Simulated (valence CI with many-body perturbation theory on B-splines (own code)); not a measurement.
The numbers below are computed, except where a source is named.
# Sensitivity of CI+MBPT for Fl XII

Method: relativistic CI+MBPT: three valence electrons over a frozen Dirac-Fock core [Rn] 5f14, a basis of 6 s, 6 p, 5 d, 5 f, 1 g functions for each j, with the one-electron correlation potential Σ1, the two-electron term Σ2, the three-electron term Σ3, Breit, model QED; selected CI, second order for the rest, scaled by the run's own slope (own B-spline code, finite nucleus).

No measured levels were compared; by estimate terms of the open shell hold to 2 to 4 % of their energy, and close levels can change places. Only levels of the ground parity were solved; by the run's estimate the other parity begins above the list, which can be wrong where configurations are misplaced. The start configuration was taken from a lighter ion of the sequence.

The reference run has the lowest level (6d3/2^3) J=3/2 and an ionisation energy of 178.403 eV. Its largest variational space holds 3313 state functions.

Levels are named by their leading jj configuration (3d3/2^4 stands for four electrons in 3d with j = 3/2), which in mixed levels can hold well under half, so a name can repeat and another be missing. Letters in brackets count levels of one name in rising energy.

| Level | Reference (cm⁻¹) | Shift (cm⁻¹) |
| --- | --- | --- |
| (6d3/2^2 6d5/2) J=5/2 [a] | 41396 | +122 |
| (6d3/2^2 6d5/2) J=3/2 | 47583 | +114 |
| (6d3/2^2 6d5/2) J=7/2 | 52203 | +130 |
| (6d3/2^2 6d5/2) J=1/2 | 52727 | +116 |
| (6d3/2^2 6d5/2) J=9/2 | 53424 | +128 |
| (6d3/2^2 6d5/2) J=5/2 [b] | 75639 | +122 |
| (6d3/2 6d5/2^2) J=7/2 [a] | 93090 | +249 |
| (6d3/2 6d5/2^2) J=9/2 | 97923 | +253 |
| (6d3/2 6d5/2^2) J=3/2 [a] | 102121 | +248 |
| (6d3/2 6d5/2^2) J=1/2 | 103649 | +255 |
| (6d3/2 6d5/2^2) J=5/2 [a] | 107782 | +228 |
| (6d3/2 6d5/2^2) J=11/2 | 108529 | +255 |

The ionisation energy moves by +0.185 eV.

(1) Which of these changes was made?
A. scale of Σ1 1 → -1
B. Davidson tolerance 2e-05 → 0.001
C. Breit term on → off; QED terms on → off
D. highest l in the core sums 6 → 5

Answers

(1) D. highest l in the core sums 6 → 5.

Timing: 5 timed runs behind this took 1.8 to 2 min of wall time each (median 2 min), on one thread of Arm Neoverse N1. The hosts were shared with other jobs, which can slow a run.
